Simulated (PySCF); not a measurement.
The dipole of `CCC1=CSC[SiH2]1` from its density and from atomic charges.

Coordinates (GFN2-xTB, Å) and charges (e) from the PBE0/pcSseg-1 density (PySCF):

```csv
atom,x,y,z,Mulliken,IAO,Hirshfeld,ESP-fitted
C1,-2.379,-0.132,0.159,-0.2775,-0.4126,-0.1182,-0.0818
C2,-1.337,-0.405,-0.924,-0.1510,-0.2424,-0.0691,+0.1492
C3,0.053,-0.326,-0.368,-0.4969,-0.3095,-0.1109,-0.1361
C4,0.833,-1.407,-0.252,-0.1746,-0.2558,-0.0651,-0.3201
S5,2.441,-1.326,0.406,+0.0813,+0.1694,+0.0120,-0.1258
C6,2.511,0.463,0.752,-0.6508,-0.6378,-0.1638,-0.2873
Si7,0.845,1.257,0.246,+0.7731,+0.7478,+0.3383,+0.4472
H8,-2.293,-0.867,0.956,+0.1174,+0.1425,+0.0378,+0.0263
H9,-2.233,0.858,0.583,+0.1114,+0.1342,+0.0361,+0.0215
H10,-3.383,-0.188,-0.258,+0.1154,+0.1404,+0.0410,+0.0131
H11,-1.446,0.338,-1.719,+0.1227,+0.1358,+0.0377,-0.0099
H12,-1.512,-1.393,-1.357,+0.1116,+0.1332,+0.0399,-0.0244
H13,0.550,-2.404,-0.556,+0.1214,+0.1634,+0.0536,+0.2608
H14,2.731,0.569,1.811,+0.1801,+0.1701,+0.0423,+0.1426
H15,3.358,0.856,0.195,+0.1808,+0.1701,+0.0423,+0.1416
H16,1.047,2.258,-0.807,-0.0820,-0.1241,-0.0771,-0.1088
H17,0.207,1.861,1.421,-0.0823,-0.1248,-0.0764,-0.1082
```

Task: What dipole does each set of charges give (1 e·Å = 4.803 D), and what does the density give?

Result: The full density gives (-0.79, 0.91, -0.09) D, 1.21 D in size; dipole vectors point from the negative to the positive end.

```json
{"scheme": "Mulliken", "μx": "-1.37", "μy": "2.66", "μz": "0.41", "size (D)": "3.02", "share of the full size (%)": "249", "angle to the full dipole (°)": "18"}
{"scheme": "IAO", "μx": "-0.05", "μy": "0.94", "μz": "0.23", "size (D)": "0.97", "share of the full size (%)": "80", "angle to the full dipole (°)": "42"}
{"scheme": "Hirshfeld", "μx": "-0.06", "μy": "0.33", "μz": "0.02", "size (D)": "0.33", "share of the full size (%)": "27", "angle to the full dipole (°)": "31"}
{"scheme": "ESP-fitted", "μx": "-0.76", "μy": "0.93", "μz": "-0.08", "size (D)": "1.21", "share of the full size (%)": "100", "angle to the full dipole (°)": "1"}
```

Task: Which set comes closest?

Result: Length of the difference vector: ESP-fitted 0.03 D, IAO 0.81 D, Hirshfeld 0.94 D, Mulliken 1.90 D. Closest: ESP-fitted. ESP charges are fitted to the potential around the molecule, whose slowest-falling term is the dipole's. 

Task: What is left for the Hirshfeld atoms' own dipoles?

Result: The Hirshfeld atoms' densities add up to the full density, so μ = Σ q r + Σ (atomic dipoles). The atomic dipoles sum to (-0.79, 0.91, -0.09) − (-0.06, 0.33, 0.02) = (-0.73, 0.58, -0.11) D, 0.94 D in size.

Task: With the origin at the mean of the coordinates, (0.000, 0.001, 0.017) Å, which are the largest single terms, by size, of the ESP-fitted dipole along the direction of the full one?

Result: H13 -2.67, C4 +2.44, C6 +1.85, S5 +1.58, H15 -1.06 D; all 17 atoms together +1.20 D. The single terms depend on the origin, their sum doesn't.

Task: Give the size of the full dipole in other units.

Result: 1.21 D = 0.476 au = 0.252 e·Å = 4.03 × 10⁻³⁰ C·m.

Isolated species at its GFN2-xTB geometry (one conformer only).

The run behind these numbers computed NMR shieldings as well. Time: 64 s wall (with the writing of density and orbital grids); peak memory 0.83 GiB. Hardware: Arm Neoverse N1, one thread (shared host).

Shape of the structure used: `[CH3:1][CH2:2][C:3]1=[CH:4][S:5][CH2:6][SiH2:7]1`: C1–C2–C3–C4 111°.
